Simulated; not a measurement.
SnHMe2(OSiMe3) (C₅H₁₆OSiSn), relaxed as a singlet with RKS PBE-D4/def2-SVP, starting from the GFN2-xTB geometry. Force threshold 0.03 eV/Å.

In the def2 sets Sn takes a core potential; there is no spin–orbit coupling.

Start:

```csv
atom,x (Å),y (Å),z (Å)
Sn1,0.027,-1.214,1.607
H2,1.105,-0.222,2.493
C3,-1.962,-1.360,2.464
H4,-2.368,-0.366,2.628
H5,-1.942,-1.901,3.404
H6,-2.592,-1.887,1.754
C7,0.934,-3.032,0.833
H8,1.821,-2.788,0.257
H9,0.210,-3.515,0.184
H10,1.202,-3.704,1.641
O11,-0.344,-0.192,-0.052
Si12,0.124,1.060,-0.956
C13,-0.238,2.686,-0.036
C14,-0.882,0.942,-2.561
C15,1.990,0.944,-1.315
H16,0.064,3.553,-0.613
H17,0.290,2.716,0.913
H18,-1.298,2.782,0.176
H19,-1.946,0.979,-2.356
H20,-0.641,1.762,-3.228
H21,-0.678,0.014,-3.083
H22,2.556,0.903,-0.388
H23,2.221,0.047,-1.881
H24,2.347,1.795,-1.885
```

```
step  energy (eV)  largest force component (eV/Å)  SCF passes
   1  -21182.4878                           1.177          21
   2  -21182.6694                           0.862          21
   3  -21182.7160                           0.342          20
   4  -21182.7343                           0.202          20
   5  -21182.7361                           0.328          20
   6  -21182.7461                           0.038          21
   7  -21182.7477                           0.016          21
   8  -21182.7484                           0.013          21
```

Force components are those of the run's own axes.

End:

```xyz
24

Sn   -0.0290   -1.1528    1.5064
H     1.0508   -0.0568    2.3260
C    -1.8887   -1.4532    2.5674
H    -2.3534   -0.4724    2.7824
H    -1.7120   -1.9926    3.5182
H    -2.5720   -2.0462    1.9298
C     0.9461   -2.9907    0.9116
H     1.8499   -2.7533    0.3189
H     0.2482   -3.5823    0.2886
H     1.2368   -3.5834    1.8008
O    -0.5960   -0.2766   -0.2219
Si    0.0480    1.0459   -1.0336
C    -0.2604    2.6310   -0.0456
C    -0.8191    1.1458   -2.7055
C     1.9143    0.8227   -1.2785
H     0.1188    3.5260   -0.5827
H     0.2461    2.5936    0.9419
H    -1.3455    2.7781    0.1347
H    -1.9150    1.2562   -2.5728
H    -0.4559    2.0104   -3.2997
H    -0.6429    0.2237   -3.2962
H     2.4438    0.7624   -0.3041
H     2.1326   -0.1073   -1.8435
H     2.3547    1.6718   -1.8425
```

By distances, no bond broke or formed. The bond that changes most is O11–Si12, from 1.61 to 1.68 Å (atoms count from 1).

The force fell under the threshold at step 7, but the optimiser went on. No frequencies were taken in this run, so the end may be a saddle point.

Hardware: 2 threads of AMD EPYC 7R13 on a shared host and a share (18 GiB) of an NVIDIA H100 80GB HBM3. Wall time 12 s, peak host memory 0.86 GiB.
